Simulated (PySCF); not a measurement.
Cl₃Fe (SMILES [Cl][Fe]([Cl])[Cl]), sextet, at a GFN2-xTB geometry (such geometries of metal compounds can be far from the true shape).

The PySCF input:
```python
from pyscf import gto, scf, dft

mol = gto.Mole()
mol.atom = '''
    Fe   -0.090619   -0.360170   -0.204027
    Cl    1.972420   -0.043488   -0.350614
    Cl   -0.676963   -0.590220    1.791263
    Cl   -1.156863    1.184556   -1.128609
'''
mol.basis = '6-31g**'
mol.charge = 0
mol.spin = 5
mol.verbose = 4
mol.build()

mf = dft.UKS(mol)
mf.xc = 'pbe0'
mf.kernel()
```

Task: What does this run give for the Mulliken (on the basis functions themselves) charges in atom order, nuclear repulsion energy?

Result: 
```json
{
 "Mulliken (on the basis functions themselves) charges in atom order": "Fe1 0.86, Cl2 -0.29, Cl3 -0.29, Cl4 -0.29",
 "nuclear_repulsion_energy": "468.3264 Eh"
}
```

These values belong to the state on which the SCF converged, which isn't shown to be the lowest.
